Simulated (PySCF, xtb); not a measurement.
C₄H₇FO, SMILES F/C=C\OCC. Other conformers were not sampled.

Harmonic wavenumbers (cm⁻¹) from xtb with GFN2-xTB at its own minimum, in rising order: 93, 126, 164, 212, 277, 404, 447, 737, 776, 841, 850, 886, 990, 1070, 1119, 1132, 1138, 1255, 1258, 1299, 1343, 1402, 1476, 1484, 1493, 1738, 2911, 2932, 3050, 3053, 3056, 3077, 3116.

Q: What does PBE-D3(BJ)/def2-SVP (PySCF) give at its own minimum? (The exact figures need the calculation; the answer reports its results.)

A: 83, 93, 169, 250, 277, 416, 500, 704, 793, 817, 830, 844, 984, 1033, 1100, 1126, 1161, 1246, 1297, 1324, 1351, 1382, 1404, 1425, 1444, 1715, 2957, 2983, 3008, 3078, 3081, 3124, 3148. Paired by order, the mean absolute difference is 29 cm⁻¹ and the zero-point energies are 64.6 and 64.5 kcal/mol.
